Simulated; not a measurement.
A set of 12 reactions (group exchange), with CCSD(T)/CBS values in kJ/mol:

```json
{"reaction": "`F[CH](F)[GeH3]` + `C#[C][AlH2]` → `C#[C][AlH][GeH3]` + `FCF`", "ΔE": "-72.0"}
{"reaction": "`N=[CH][GeH2][CH2]Cl` + `BCOC` → `COCBC=N` + `Cl[CH2][GeH3]`", "ΔE": "-28.1"}
{"reaction": "`O=CBF` + CH₄ → `CBC=O` + H–F", "ΔE": "132.1"}
{"reaction": "`BSCN` + `NB(O)CO` → `BB(N)O` + `NCSCO`", "ΔE": "149.5"}
{"reaction": "`[BH2][Zn][S][SiH3]` + SiH₄ → `[BH2][Zn][SiH3]` + `[SiH3]S`", "ΔE": "103.3"}
{"reaction": "`N[SiH2][SiH](O)F` + `C/C=C/S` → `N[SiH2][SiH](O)S` + `C/C=C\\F`", "ΔE": "111.2"}
{"reaction": "`CCC[S][AlH2]` + `CC(=O)CC(C)=O` → `CCCC(C(C)=O)C(C)=O` + `[AlH2][SH]`", "ΔE": "-17.7"}
{"reaction": "`CB1C[SiH2]1` + `N/C=C\\S` → `B1C[SiH2]1` + `C/C(S)=C/N`", "ΔE": "38.5"}
{"reaction": "`CC[AsH]C` + `[AlH3]` → `C[AsH][AlH2]` + `CC`", "ΔE": "-82.7"}
{"reaction": "`[SiH3][GeH2][GeH2][GeH3]` + `[SiH3][SiH2][GeH3]` → `[SiH3][GeH2][GeH2][SiH2][SiH2][GeH3]` + GeH₄", "ΔE": "1.2"}
{"reaction": "`[CH3][W](=[NH])(=[NH])[OH]` + `C=CC(F)(F)F` → `[CH3][W](=[NH])(=[NH])[F]` + `C=CC(O)(F)F`", "ΔE": "-35.4"}
{"reaction": "`[SiH3][GeH2][GeH2][GeH3]` + GeH₄ → `[GeH3][GeH2][GeH2][GeH3]` + SiH₄", "ΔE": "-15.4"}
```

Calculated with an electronic-structure code (gas phase, PBE0-D4/def2-TZVP geometries, no zero-point term in ΔE). CCSD(T)/CBS is the MP2 limit (def2-TZVPP, def2-QZVPP) plus CCSD(T) − MP2 in def2-TZVPP, frozen cores. This one scheme is used for every species. Double bonds are as drawn, so ΔE can hold a change between cis and trans. DFT in def2-TZVPP. B3LYP here is the variant with VWN-RPA as its local correlation; programs differ in this. Elements past krypton have def2 core potentials. For As, Ge, W outer-core shells are correlated without core-valence functions, which leaves a few kJ/mol of doubt a bond. Scalar relativity is left out up to krypton. Each species was taken in one conformer, which may not be the lowest.

Question: Give the mean, mean absolute and largest difference (level minus CCSD(T)/CBS, kJ/mol) for: r2SCAN-D4, PBE0-D4, B3LYP-D4, B2PLYP, r2SCAN, PBE0, B3LYP, MP2/def2-TZVPP, CCSD/def2-TZVPP, HF/def2-QZVPP, MP2/def2-QZVPP, HF/CBS(def2), MP2/CBS(def2), CCSD/CBS(def2). (Best estimate.)

Answer: Computed: 
| level | mean | mean absolute | largest |
| --- | --- | --- | --- |
| r2SCAN-D4 | -0.1 | 3.1 | -8.1 |
| PBE0-D4 | -2.8 | 5.1 | -14.2 |
| B3LYP-D4 | -0.1 | 3.2 | -7.2 |
| B2PLYP | 2.0 | 3.6 | 10.7 |
| r2SCAN | 0.4 | 3.8 | -8.2 |
| PBE0 | -1.5 | 6.4 | -12.4 |
| B3LYP | 1.8 | 6.8 | 17.7 |
| MP2/def2-TZVPP | 1.7 | 3.4 | 6.3 |
| CCSD/def2-TZVPP | 0.5 | 2.7 | 7.1 |
| HF/def2-QZVPP | 4.7 | 6.9 | 22.2 |
| MP2/def2-QZVPP | 1.8 | 2.8 | 9.3 |
| HF/CBS(def2) | 4.8 | 7.0 | 22.3 |
| MP2/CBS(def2) | 1.6 | 3.0 | 10.6 |
| CCSD/CBS(def2) | 0.4 | 1.1 | 3.9 |

The largest T1 diagnostic in the set is 0.020, for `[CH3][W](=[NH])(=[NH])[OH]` (customary mark 0.02).

CCSD(T)/CBS is a level of theory with its own doubt, and the functionals carry their triple-zeta basis error, so these figures describe this set and don't rank the functionals.

Wall-clock times of runs on species here (2 to 24 atoms): PBE0-D4/def2-TZVPP single point (45 runs), 0.15 to 12 s each on 2 to 6 threads, plus one NVIDIA H100 GPU for 5 of the runs; B3LYP-D4/def2-TZVPP single point (45 runs), 0.25 to 9 s each on 2 to 6 threads, plus one NVIDIA H100 GPU for 5 of the runs; CCSD(T)/def2-QZVPP single point (8 runs), 0.75 s to 4.8 min each on 2 threads; MP2/def2-QZVPP single point (35 runs), 4.6 to 47 s each on 2 to 6 threads, plus one NVIDIA H100 GPU for 5 of the runs; CCSD(T)/def2-TZVPP single point (43 runs), 0.25 s to 15 min each on 2 to 6 threads, plus one NVIDIA H100 GPU for 5 of the runs; PBE0-D4/def2-TZVP vibrational analysis (33 runs), 1.2 s to 5.1 min each on 2 to 4 threads, plus one NVIDIA H100 GPU for 2 of the runs. They ran on various AMD EPYC, Arm Neoverse and Intel Xeon processors (where recorded). Some hosts and some GPUs were shared, and the program was a development build.
